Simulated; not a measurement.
Ideal-gas functions of `[OH][Al]([OH])[Br]` at 600 K and 1 bar, from a frequency run at PBE0-D4/def2-TZVP.

Molar mass 140.9 g/mol, point group C2v (symmetry number 2), electronic degeneracy 1, moments of inertia 77.108, 266.609, 343.717 u Å². Harmonic wavenumbers (cm⁻¹, unscaled): 158, 203, 250, 307, 361, 387, 618, 671, 809, 972, 3968, 3969.

Use S(trans) = R[1.5 ln M + 2.5 ln T − 1.1517]; rotational temperatures θ = 24.2544 K / I; S(rot) = R[ln(√π/σ · √(T³/θAθBθC)) + 1.5]; for each mode x = 1.438777 ν̃/T, S = R[x/(eˣ − 1) − ln(1 − e⁻ˣ)] and H = RT x/(eˣ − 1); 1 cm⁻¹ = 0.0119627 kJ/mol; R = 8.31446 J/(mol·K).

Question: By hand: the entropy, in J/(mol·K).

Answer: Translation 185.1. Rotation: θ = 0.3146, 0.091, 0.0706 K, giving 117.0. Vibration, mode by mode: 16.43, 14.38, 12.69, 11.05, 9.77, 9.23, 5.77, 5.20, 4.00, 2.94, 0.01, 0.01, in all 91.5. Electronic 0.0. Sum 393.6 J/(mol·K).

Question: By hand: H − E and G − E in kJ/mol, counted from the electronic energy.

Answer: Zero-point energy ½ × 12673 × 0.0119627 = 75.8; thermal vibration 28.2; translation, rotation and pV give 4 RT = 20.0. H − E = 124.0 kJ/mol, and G − E = 124.0 − 600 × 393.6/1000 = -112.2 kJ/mol.

Vibration gives 23 % of the entropy. The sum counts one conformer and one mirror image; others add a mixing term.

Wall times of runs on this molecule (6 atoms): PBE0-D4/def2-TZVP relaxation, 22 s; PBE0-D4/def2-TZVP vibrational analysis, 88 s. They ran on 2 threads (processor not recorded). The program was a development build.
